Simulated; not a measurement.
A short molecular-dynamics run on `C=CCB(Cl)Cl`.

```yaml
crystal:
  periodic: [false, false, false]
  atoms:
    - {symbol: C, position_ang: [-1.225551, -1.102465, 0.789130]}
    - {symbol: C, position_ang: [-0.698859, -0.484127, -0.258823]}
    - {symbol: C, position_ang: [0.764505, -0.189780, -0.429665]}
    - {symbol: B, position_ang: [0.962571, 1.344884, -0.203014]}
    - {symbol: Cl, position_ang: [1.601410, 1.965586, 1.298950]}
    - {symbol: Cl, position_ang: [0.483141, 2.492984, -1.434312]}
    - {symbol: H, position_ang: [-2.293400, -1.269268, 0.864857]}
    - {symbol: H, position_ang: [-0.608288, -1.468226, 1.603474]}
    - {symbol: H, position_ang: [-1.351567, -0.123494, -1.050019]}
    - {symbol: H, position_ang: [1.078580, -0.454824, -1.444829]}
    - {symbol: H, position_ang: [1.352759, -0.768170, 0.284850]}
basis:
  gaussian: {orbitals: "6-31G*"}
hamiltonian: {xc: {name: BLYP}, dispersion: d3bjatm}
md: {timestep: 0.5 fs, n_steps: 30, ensemble: nvt_nose_hoover, temperature: 300, initial_velocities: maxwell_boltzmann, seed: 258}
```

```sh
$ dft run in.yaml --threads 4 --pin off --events-out ev --progress --plain --max-ram 10444MiB
```

```tsv
step	time (fs)	potential energy (eV)	kinetic (eV)	T (K)	conserved (eV)
0	0.0	-28913.1151	0.3490	300	-28912.7661
1	0.5	-28913.1073	0.3413	293	-28912.7660
2	1.0	-28913.0901	0.3244	279	-28912.7657
3	1.5	-28913.0687	0.3034	261	-28912.7652
4	2.0	-28913.0494	0.2845	245	-28912.7649
5	2.5	-28913.0370	0.2721	234	-28912.7649
6	3.0	-28913.0323	0.2673	230	-28912.7651
7	3.5	-28913.0327	0.2673	230	-28912.7654
8	4.0	-28913.0330	0.2674	230	-28912.7657
9	4.5	-28913.0287	0.2630	226	-28912.7658
10	5.0	-28913.0175	0.2518	216	-28912.7658
11	5.5	-28912.9994	0.2339	201	-28912.7656
12	6.0	-28912.9770	0.2117	182	-28912.7654
13	6.5	-28912.9537	0.1887	162	-28912.7651
14	7.0	-28912.9335	0.1688	145	-28912.7649
15	7.5	-28912.9201	0.1556	134	-28912.7647
16	8.0	-28912.9160	0.1515	130	-28912.7647
17	8.5	-28912.9221	0.1577	136	-28912.7647
18	9.0	-28912.9376	0.1730	149	-28912.7649
19	9.5	-28912.9594	0.1945	167	-28912.7652
20	10.0	-28912.9829	0.2177	187	-28912.7656
21	10.5	-28913.0031	0.2378	204	-28912.7658
22	11.0	-28913.0160	0.2506	215	-28912.7659
23	11.5	-28913.0201	0.2549	219	-28912.7658
24	12.0	-28913.0172	0.2525	217	-28912.7655
25	12.5	-28913.0121	0.2479	213	-28912.7651
26	13.0	-28913.0110	0.2471	212	-28912.7649
27	13.5	-28913.0181	0.2543	219	-28912.7648
28	14.0	-28913.0341	0.2702	232	-28912.7650
29	14.5	-28913.0554	0.2913	250	-28912.7654
30	15.0	-28913.0760	0.3116	268	-28912.7658
```

Velocities are drawn at the set temperature; a run this short doesn't reach equilibrium.

Frames (Å, forces in eV/Å):

```xyz
11
time=0.0 fs
C    -1.226   -1.102    0.789   -0.306   -0.316    0.573
C    -0.699   -0.484   -0.259    0.048    0.260   -0.538
C     0.765   -0.190   -0.430    0.238    0.027   -0.087
B     0.963    1.345   -0.203    0.009   -0.291   -0.055
Cl    1.601    1.966    1.299    0.266    0.235    0.672
Cl    0.483    2.493   -1.434   -0.222    0.466   -0.547
H    -2.293   -1.269    0.865   -0.340   -0.084    0.071
H    -0.608   -1.468    1.603    0.155   -0.126    0.275
H    -1.352   -0.123   -1.050   -0.179    0.130   -0.252
H     1.079   -0.455   -1.445    0.133   -0.108   -0.304
H     1.353   -0.768    0.285    0.197   -0.192    0.192
11
time=1.0 fs
C    -1.226   -1.098    0.789   -0.726   -0.259    0.209
C    -0.698   -0.482   -0.265   -0.223    0.350   -0.728
C     0.766   -0.193   -0.428   -0.187    0.657   -0.612
B     0.970    1.345   -0.190   -0.203   -0.389   -0.502
Cl    1.603    1.966    1.297    0.378    0.333    0.925
Cl    0.479    2.491   -1.434   -0.162    0.359   -0.406
H    -2.298   -1.284    0.858   -0.117    0.015    0.031
H    -0.624   -1.468    1.604    0.360   -0.168    0.423
H    -1.345   -0.112   -1.075    0.027   -0.075    0.140
H     1.090   -0.450   -1.442    0.108   -0.112   -0.305
H     1.329   -0.764    0.273    0.744   -0.711    0.825
11
time=2.0 fs
C    -1.227   -1.093    0.788   -1.018   -0.250   -0.055
C    -0.698   -0.481   -0.271   -0.447    0.383   -0.807
C     0.768   -0.196   -0.427   -0.379    1.046   -0.973
B     0.977    1.345   -0.177   -0.407   -0.483   -0.939
Cl    1.605    1.967    1.296    0.490    0.434    1.179
Cl    0.476    2.489   -1.434   -0.103    0.259   -0.272
H    -2.304   -1.299    0.851    0.123    0.122   -0.001
H    -0.637   -1.469    1.608    0.446   -0.146    0.421
H    -1.339   -0.101   -1.099    0.177   -0.249    0.468
H     1.102   -0.446   -1.442    0.058   -0.097   -0.212
H     1.312   -0.766    0.268    1.060   -1.020    1.189
11
time=3.0 fs
C    -1.229   -1.089    0.788   -1.092   -0.287   -0.189
C    -0.698   -0.478   -0.279   -0.571    0.329   -0.710
C     0.769   -0.198   -0.426   -0.180    0.995   -0.900
B     0.984    1.344   -0.165   -0.592   -0.566   -1.344
Cl    1.606    1.968    1.295    0.596    0.535    1.421
Cl    0.472    2.487   -1.434   -0.048    0.169   -0.149
H    -2.309   -1.313    0.844    0.296    0.216   -0.021
H    -0.646   -1.472    1.616    0.400   -0.048    0.250
H    -1.330   -0.092   -1.119    0.226   -0.356    0.657
H     1.115   -0.443   -1.445   -0.006   -0.073   -0.060
H     1.304   -0.777    0.275    0.972   -0.914    1.045
11
time=4.0 fs
C    -1.231   -1.085    0.787   -0.946   -0.336   -0.239
C    -0.698   -0.476   -0.287   -0.575    0.182   -0.421
C     0.771   -0.199   -0.426    0.304    0.574   -0.434
B     0.990    1.343   -0.154   -0.752   -0.631   -1.697
Cl    1.608    1.969    1.294    0.690    0.627    1.635
Cl    0.468    2.485   -1.434    0.002    0.090   -0.040
H    -2.311   -1.325    0.837    0.355    0.281   -0.025
H    -0.651   -1.475    1.626    0.265    0.098   -0.033
H    -1.320   -0.087   -1.132    0.161   -0.382    0.675
H     1.128   -0.440   -1.448   -0.071   -0.050    0.099
H     1.306   -0.797    0.291    0.566   -0.452    0.479
11
time=5.0 fs
C    -1.234   -1.081    0.787   -0.638   -0.353   -0.281
C    -0.699   -0.473   -0.295   -0.458   -0.045    0.041
C     0.772   -0.200   -0.427    0.813    0.042    0.153
B     0.995    1.341   -0.145   -0.880   -0.673   -1.982
Cl    1.610    1.971    1.294    0.766    0.703    1.807
Cl    0.465    2.483   -1.433    0.045    0.020    0.054
H    -2.310   -1.334    0.830    0.287    0.310   -0.017
H    -0.653   -1.477    1.637    0.108    0.246   -0.328
H    -1.308   -0.085   -1.139   -0.006   -0.326    0.523
H     1.140   -0.438   -1.449   -0.123   -0.037    0.223
H     1.314   -0.822    0.312    0.087    0.112   -0.193
11
time=6.0 fs
C    -1.238   -1.077    0.786   -0.249   -0.306   -0.377
C    -0.700   -0.471   -0.303   -0.246   -0.322    0.619
C     0.774   -0.200   -0.427    1.160   -0.391    0.641
B     1.000    1.339   -0.137   -0.973   -0.684   -2.186
Cl    1.613    1.972    1.295    0.818    0.756    1.923
Cl    0.461    2.481   -1.433    0.082   -0.040    0.134
H    -2.306   -1.340    0.823    0.110    0.300    0.000
H    -0.654   -1.476    1.644   -0.016    0.354   -0.546
H    -1.296   -0.086   -1.142   -0.245   -0.203    0.234
H     1.151   -0.437   -1.449   -0.152   -0.036    0.282
H     1.322   -0.845    0.331   -0.289    0.573   -0.724
11
time=7.0 fs
C    -1.242   -1.074    0.785    0.132   -0.194   -0.551
C    -0.701   -0.468   -0.310    0.004   -0.596    1.205
C     0.777   -0.201   -0.427    1.287   -0.648    0.955
B     1.004    1.336   -0.131   -1.028   -0.659   -2.303
Cl    1.615    1.974    1.295    0.842    0.781    1.974
Cl    0.457    2.480   -1.433    0.113   -0.094    0.199
H    -2.301   -1.344    0.816   -0.125    0.263    0.021
H    -0.656   -1.473    1.645   -0.074    0.399   -0.636
H    -1.287   -0.090   -1.142   -0.493   -0.053   -0.108
H     1.161   -0.435   -1.446   -0.157   -0.048    0.264
H     1.327   -0.863    0.343   -0.501    0.849   -1.020
11
time=8.0 fs
C    -1.246   -1.071    0.783    0.408   -0.038   -0.798
C    -0.703   -0.466   -0.317    0.205   -0.797    1.646
C     0.781   -0.203   -0.426    1.203   -0.720    1.083
B     1.007    1.332   -0.128   -1.045   -0.591   -2.330
Cl    1.618    1.976    1.297    0.836    0.775    1.956
Cl    0.453    2.478   -1.433    0.139   -0.141    0.253
H    -2.298   -1.345    0.808   -0.342    0.216    0.042
H    -0.658   -1.465    1.641   -0.054    0.371   -0.577
H    -1.282   -0.093   -1.142   -0.661    0.066   -0.374
H     1.169   -0.435   -1.441   -0.138   -0.069    0.175
H     1.328   -0.873    0.346   -0.551    0.928   -1.075
11
time=9.0 fs
C    -1.250   -1.067    0.781    0.497    0.124   -1.086
C    -0.704   -0.465   -0.322    0.275   -0.865    1.805
C     0.786   -0.205   -0.425    0.927   -0.609    1.010
B     1.009    1.328   -0.126   -1.026   -0.481   -2.270
Cl    1.621    1.978    1.299    0.800    0.737    1.868
Cl    0.450    2.476   -1.433    0.161   -0.183    0.295
H    -2.297   -1.343    0.802   -0.461    0.183    0.060
H    -0.660   -1.454    1.632    0.038    0.279   -0.383
H    -1.284   -0.097   -1.147   -0.665    0.100   -0.443
H     1.176   -0.434   -1.434   -0.104   -0.093    0.035
H     1.324   -0.874    0.338   -0.442    0.807   -0.891
11
time=10.0 fs
C    -1.253   -1.064    0.777    0.373    0.253   -1.364
C    -0.705   -0.465   -0.326    0.196   -0.786    1.640
C     0.792   -0.208   -0.422    0.476   -0.308    0.694
B     1.010    1.324   -0.127   -0.972   -0.330   -2.130
Cl    1.624    1.981    1.301    0.737    0.669    1.719
Cl    0.446    2.474   -1.432    0.178   -0.220    0.327
H    -2.301   -1.340    0.796   -0.432    0.179    0.077
H    -0.662   -1.441    1.618    0.175    0.143   -0.097
H    -1.292   -0.099   -1.155   -0.488    0.039   -0.285
H     1.182   -0.435   -1.427   -0.069   -0.114   -0.116
H     1.315   -0.868    0.322   -0.175    0.476   -0.464
11
time=11.0 fs
C    -1.256   -1.061    0.773    0.096    0.314   -1.549
C    -0.706   -0.465   -0.329    0.029   -0.603    1.236
C     0.798   -0.210   -0.419   -0.111    0.159    0.125
B     1.010    1.319   -0.129   -0.886   -0.148   -1.920
Cl    1.628    1.983    1.304    0.651    0.576    1.516
Cl    0.443    2.472   -1.432    0.191   -0.251    0.347
H    -2.309   -1.336    0.790   -0.267    0.200    0.091
H    -0.663   -1.426    1.604    0.304    0.002    0.199
H    -1.304   -0.101   -1.166   -0.192   -0.080    0.018
H     1.187   -0.437   -1.420   -0.046   -0.125   -0.237
H     1.305   -0.857    0.302    0.231   -0.045    0.174
11
time=12.0 fs
C    -1.259   -1.057    0.768   -0.203    0.282   -1.548
C    -0.706   -0.465   -0.330   -0.130   -0.381    0.735
C     0.804   -0.213   -0.416   -0.718    0.663   -0.575
B     1.009    1.314   -0.133   -0.772    0.057   -1.653
Cl    1.631    1.986    1.307    0.548    0.464    1.275
Cl    0.439    2.470   -1.431    0.199   -0.276    0.356
H    -2.319   -1.329    0.786   -0.033    0.232    0.104
H    -0.660   -1.411    1.592    0.357   -0.098    0.401
H    -1.318   -0.104   -1.177    0.124   -0.195    0.329
H     1.191   -0.440   -1.416   -0.045   -0.122   -0.292
H     1.297   -0.847    0.284    0.672   -0.625    0.867
11
time=13.0 fs
C    -1.262   -1.053    0.761   -0.391    0.155   -1.298
C    -0.707   -0.466   -0.331   -0.201   -0.176    0.261
C     0.810   -0.215   -0.413   -1.130    0.933   -1.109
B     1.008    1.309   -0.139   -0.637    0.276   -1.344
Cl    1.635    1.989    1.311    0.434    0.340    1.008
Cl    0.436    2.467   -1.431    0.201   -0.291    0.353
H    -2.330   -1.320    0.782    0.188    0.254    0.113
H    -0.655   -1.397    1.584    0.284   -0.129    0.435
H    -1.331   -0.108   -1.185    0.375   -0.264    0.541
H     1.196   -0.444   -1.415   -0.065   -0.108   -0.267
H     1.296   -0.842    0.273    0.942   -0.990    1.307
11
time=14.0 fs
C    -1.265   -1.049    0.753   -0.405   -0.038   -0.821
C    -0.708   -0.467   -0.332   -0.145   -0.017   -0.110
C     0.814   -0.217   -0.412   -1.169    0.731   -1.198
B     1.006    1.304   -0.146   -0.487    0.499   -1.007
Cl    1.639    1.992    1.315    0.316    0.211    0.731
Cl    0.432    2.465   -1.430    0.197   -0.295    0.336
H    -2.339   -1.309    0.780    0.329    0.252    0.117
H    -0.646   -1.384    1.579    0.091   -0.094    0.304
H    -1.341   -0.115   -1.188    0.513   -0.263    0.595
H     1.199   -0.450   -1.416   -0.098   -0.086   -0.177
H     1.303   -0.847    0.275    0.857   -0.899    1.231
11
time=15.0 fs
C    -1.269   -1.045    0.745   -0.260   -0.245   -0.218
C    -0.710   -0.468   -0.333    0.046    0.080   -0.337
C     0.818   -0.217   -0.411   -0.881    0.125   -0.871
B     1.004    1.300   -0.153   -0.329    0.710   -0.660
Cl    1.643    1.994    1.319    0.197    0.085    0.456
Cl    0.429    2.463   -1.429    0.187   -0.288    0.308
H    -2.345   -1.295    0.778    0.355    0.222    0.115
H    -0.637   -1.372    1.577   -0.163   -0.029    0.081
H    -1.345   -0.125   -1.185    0.520   -0.192    0.477
H     1.202   -0.456   -1.419   -0.132   -0.064   -0.052
H     1.318   -0.860    0.289    0.459   -0.403    0.701
```

Run time 34 s (4 threads of an Arm Neoverse V2 on a shared host); peak host memory 0.16 GiB.
